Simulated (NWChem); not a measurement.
System: C4H14B2; SMILES of its parts CBC.CBC

Here is an NWChem input.

```
start job
memory heap 200 mb stack 900 mb global 1100 mb
geometry units angstroms
  B      0.922931    -0.015095    -0.000640
  B     -0.922928     0.015235     0.000640
  H      0.015732     0.959378    -0.001247
  C      1.766863    -0.027822     1.362162
  H      2.403120    -0.908761     1.426031
  H      1.147776    -0.017962     2.256054
  H      2.431729     0.832420     1.424138
  C      1.764928    -0.030210    -1.364618
  H      2.401086    -0.911830    -1.427498
  H      2.429695     0.829352    -1.429390
  H      1.144610    -0.019705    -2.257647
  H     -0.015794    -0.959377     0.001247
  C     -1.764919     0.030754     1.364617
  H     -2.429695    -0.829352     1.429390
  H     -2.401086     0.911830     1.427498
  H     -1.144559     0.022816     2.257644
  C     -1.766872     0.027278    -1.362162
  H     -2.431729    -0.832420    -1.424138
  H     -1.147827     0.014851    -2.256050
  H     -2.403120     0.908761    -1.426031
end
basis spherical
  * library def2-svp
end
dft
  xc pbe0
  iterations 150
end
driver
  maxiter 120
end
task dft optimize
```

Output (shortened):

```
             Northwest Computational Chemistry Package (NWChem) 7.3.0
             --------------------------------------------------------

 D2H symmetry detected

                             Geometry "geometry" -> ""
                             -------------------------

 Output coordinates in angstroms (scale by  1.889725989 to convert to a.u.)

  No.       Tag          Charge          X              Y              Z
 ---- ---------------- ---------- -------------- -------------- --------------
    1 B                    5.0000     0.00000000     0.92305430     0.00000000
    2 B                    5.0000     0.00000000    -0.92305430     0.00000000
    3 H                    1.0000     0.00000000     0.00000000     0.95950778
    4 C                    6.0000     1.36339088     1.76613430     0.00000000
    5 H                    1.0000     1.42676544     2.41673426    -0.87070877
    6 H                    1.0000     2.25685063     1.14634800     0.00000000
    7 H                    1.0000     1.42676544     2.41673426     0.87070877
    8 C                    6.0000    -1.36339088     1.76613430     0.00000000
    9 H                    1.0000    -1.42676544     2.41673426    -0.87070877
   10 H                    1.0000    -1.42676544     2.41673426     0.87070877
   11 H                    1.0000    -2.25685063     1.14634800     0.00000000
   12 H                    1.0000     0.00000000     0.00000000    -0.95950778
   13 C                    6.0000     1.36339088    -1.76613430     0.00000000
   14 H                    1.0000     1.42676544    -2.41673426    -0.87070877
   15 H                    1.0000     1.42676544    -2.41673426     0.87070877
   16 H                    1.0000     2.25685063    -1.14634800     0.00000000
   17 C                    6.0000    -1.36339088    -1.76613430     0.00000000
   18 H                    1.0000    -1.42676544    -2.41673426    -0.87070877
   19 H                    1.0000    -2.25685063    -1.14634800     0.00000000
   20 H                    1.0000    -1.42676544    -2.41673426     0.87070877

 Effective nuclear repulsion energy (a.u.)     222.6677126404

      Symmetry information
      --------------------

 Group name             D2h
 Group number             26
 Group order               8
 No. of unique centers     5

                                Z-matrix (autoz)
                                --------

 Units are Angstrom for bonds and degrees for angles

[...]

      ----------------------
      Optimization converged
      ----------------------

  Step       Energy      Delta E   Gmax     Grms     Xrms     Xmax
  ---- ---------------- -------- -------- -------- -------- --------
@    7    -210.15754627 -7.6D-08  0.00001  0.00000  0.00010  0.00029
                                     ok       ok       ok       ok

                                Z-matrix (autoz)
                                --------

 Units are Angstrom for bonds and degrees for angles

[...]
```

Level: PBE0/def2-SVP. No frequency run checked for a minimum.
